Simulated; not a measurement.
C₂H₇AlF₂O, singlet, at a GFN2-xTB geometry (such geometries of metal compounds can be far from the true shape); MP2/def2-TZVP run with an electronic-structure code.

The input:
Input:
```yaml
crystal:
  periodic: [false, false, false]
  atoms:
    - {symbol: Al, position_ang: [0.19468609, -0.14976158, 0.62944660]}
    - {symbol: F, position_ang: [0.78317866, 1.30797217, 1.19604826]}
    - {symbol: F, position_ang: [1.37120156, -1.23169214, 0.16131470]}
    - {symbol: C, position_ang: [-1.55700041, -0.85012452, 1.23187665]}
    - {symbol: H, position_ang: [-2.31723015, -0.07530624, 1.33516215]}
    - {symbol: H, position_ang: [-1.47731471, -1.32862508, 2.20917423]}
    - {symbol: H, position_ang: [-1.96387194, -1.60967885, 0.56273725]}
    - {symbol: C, position_ang: [-0.64415032, 0.30021258, -2.34502708]}
    - {symbol: O, position_ang: [-0.11858478, 0.68662411, -1.08924628]}
    - {symbol: H, position_ang: [-1.38925520, 1.02103886, -2.68955179]}
    - {symbol: H, position_ang: [-1.11740508, -0.66772159, -2.19983464]}
    - {symbol: H, position_ang: [0.14837194, 0.20016152, -3.08867463]}
    - {symbol: H, position_ang: [0.35194685, 1.52699068, -1.13521243]}
basis:
  gaussian:
    orbitals: def2-TZVP
magnetization: {spin_polarized: false}
correlation: {method: mp2}
```

What does the program print? Leave out banner, timings and long lists.


```
Functional definition: HF
1586 factors; integrals over basis functions are off by at most 1.2e-3 eV
mean field evaluation 1: about -16208.1197 eV, gradient 5.2e1 eV
mean field evaluation 2: about -16208.3230 eV, gradient 5.2e1 eV
mean field evaluation 4: about -16213.2296 eV, gradient 3.7e0 eV
mean field evaluation 8: about -16213.2974 eV, gradient 2.5e-1 eV
mean field -16213.29769550 eV, -595.8277005416 hartree, gradient 5.4e-6 eV, S^2 0.000000; 0 other end points of the search recorded, 0 dependent functions left out
10 core orbitals not correlated
reference -16213.29769550 eV, -595.8277005416 hartree; 19, 19 occupied and 205, 205 virtual orbitals, 1586 factors
second order -31.71368361 eV of doubles, -0.00000000 eV of singles
Total energy: -16245.01137911 eV, -596.9931569182 hartree
```
